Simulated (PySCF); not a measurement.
**Electron correlation in Pu⁷⁶⁺ (plutonium, charge +76)**

[Ar], closed-shell 1S. Computed with PySCF 2.14 in an even-tempered Gaussian basis (16 s from 27 bohr⁻², ratio 2.5; 13 p from 35 bohr⁻², ratio 2.5; 4 d from 140 bohr⁻², ratio 2.7; 4 f from 210 bohr⁻², ratio 2.7), with the spin-free X2C one-electron Hamiltonian (Gaussian nucleus). Frozen: 1s2; 16 electrons correlated; the 18 highest virtual orbitals of each spin left out.

```csv
level,correlation energy (mhartree)
CCSD,-748.25
(T),-0.40
CCSD(T),-748.65
```

Diagnostics: T1 = 9.1e-05, D1 = 0.0002, largest double amplitude 0.009.

Is a single reference adequate?

Yes, within this model without spin-orbit coupling: T1 lies below 0.03 and no double amplitude reaches 0.07.

At this charge the one-electron X2C treatment keeps the bare 1/r₁₂, with no two-electron picture change or Breit term. The effect here is smaller than on the frozen 1s shell; and a scalar Hamiltonian misses the large spin-orbit splitting of the p shells.
